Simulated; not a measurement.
Species: F V. Configuration: [He] 2s1 2p1 3d1 (not the ground configuration).

All-electron calculation, Dirac Kohn-Sham, exchange-only B88, spin-unpolarised, spherical densities, point nucleus; open shells fill j = l - 1/2 first. Program: a radial shooting solver on a logarithmic mesh with Libxc functionals.

Energy parts (hartree):
part                  energy
total              -88.86867
kinetic             89.05384
electron-nucleus  -193.09544
Hartree             22.17111
exchange            -6.99818

Orbitals (lengths in bohr, moments of r in powers of bohr):
orbital  occ.  eigenvalue (hartree)    <r^2>   <1/r>  small-component weight
1s1/2       2             -29.32286  0.04144   8.663                9.96e-04
2s1/2       1              -4.65292   0.7840   1.798                1.71e-04
2p1/2       1              -4.06005   0.6691   1.727                1.59e-04
2p3/2       0              -4.05527   0.6707   1.724                1.59e-04
3s1/2       0              -1.57006    5.156  0.6741                5.36e-05
3p1/2       0              -1.40824    5.316  0.6441                4.97e-05
3p3/2       0              -1.40724    5.323  0.6434                4.97e-05
3d3/2       1              -1.23573    4.485  0.6045                4.39e-05
3d5/2       0              -1.23556    4.487  0.6044                4.39e-05
4d3/2       0              -0.63473    20.47  0.3161                2.14e-05
4d5/2       0              -0.63466    20.47  0.3161                2.14e-05
4f5/2       0              -0.59384    16.25  0.2977                1.89e-05
4f7/2       0              -0.59382    16.25  0.2977                1.89e-05

The highest occupied level is 3d3/2 at -33.626 eV. The configuration is held as typed, so some empty levels lie below it. The density falls to 0.001 e/bohr^3 at r = 3.20 bohr. Summed over all electrons, <r^2> = 6.021 bohr^2, which gives a Langevin (diamagnetic) susceptibility term of -4.77 x 10^-6 cm^3/mol.

The calculation behind this took 0.09 s on one thread (processor not recorded).
